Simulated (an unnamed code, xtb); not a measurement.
PBE against PBE0 for ZnI2, multiplicity 1. Each level is taken at its own relaxed geometries (xtb for GFN2-xTB; the unnamed code for the rest; where no basis is named, def2-TZVP with def2 ECPs; correlated levels with the program's default frozen cores; DFT functionals carry a dispersion term only where D3 is named).

The structure compared is the lowest at PBE0 among those that both levels reach and that pass the checks made (modes over 15 cm⁻¹, clear bonding, no singlet with degenerate open orbitals and, where defined, T1 under 0.022 for singlets or 0.03 for open shells and <S²> within 0.1 of the pure value). Its geometry at PBE:

```xyz
3

Zn    -0.0008    -0.0001     0.0000
I     -0.1346     1.7947    -1.6302
I      0.1354    -1.7947     1.6302
```
Charge 0, spin multiplicity 1.

```json
[
 {"quantity": "mean I–Zn bond (Å)", "GFN2-xTB": "2.446", "PBE": "2.428", "PBE0": "…", "MP2": "2.402"},
 {"quantity": "highest mode (cm⁻¹)", "GFN2-xTB": "319", "PBE": "330", "PBE0": "…", "MP2": "349"},
 {"quantity": "harmonic zero-point energy (kcal/mol)", "GFN2-xTB": "0.77", "PBE": "0.87", "PBE0": "…", "MP2": "0.92"}
]
```

**Question.** Estimate the withheld PBE0 values from the levels shown.

**Answer.** 
- mean I–Zn bond (Å), PBE0: 2.418
- highest mode (cm⁻¹), PBE0: 340
- harmonic zero-point energy (kcal/mol), PBE0: 0.90

PBE − PBE0: mean I–Zn bond (Å) +0.010; highest mode (cm⁻¹) -10; harmonic zero-point energy (kcal/mol) -0.02.

The ab initio and DFT runs are restricted. MP2 started from a stationary point reached with PBE0/def2-TZVP with def2 ECPs. Only some starts were tried; other isomers or loose complexes may lie lower. Modes are matched by rank, not by symmetry. 

PBE0 is itself an approximate functional, so these are differences between two approximations. Differences are taken before rounding.
Like structures have the same bonds, angles within 12° and torsions within 30°; open shells and d-metal species must also agree within 0.045 Å and 12 % in the top mode, and such a diatomic may not be both longer by over 0.015 Å and stiffer by over 3 % at one level, to screen out the grossest mismatches of electronic state.
Bonds are judged by distance (1.2 times the sum of covalent radii, 1.32 for bridging hydrogen, 1.5 where pieces are held stiffly; atoms across a flat four-ring of two O, N, S or halogen bridges, and doubly bridged s-block atoms, are not joined).
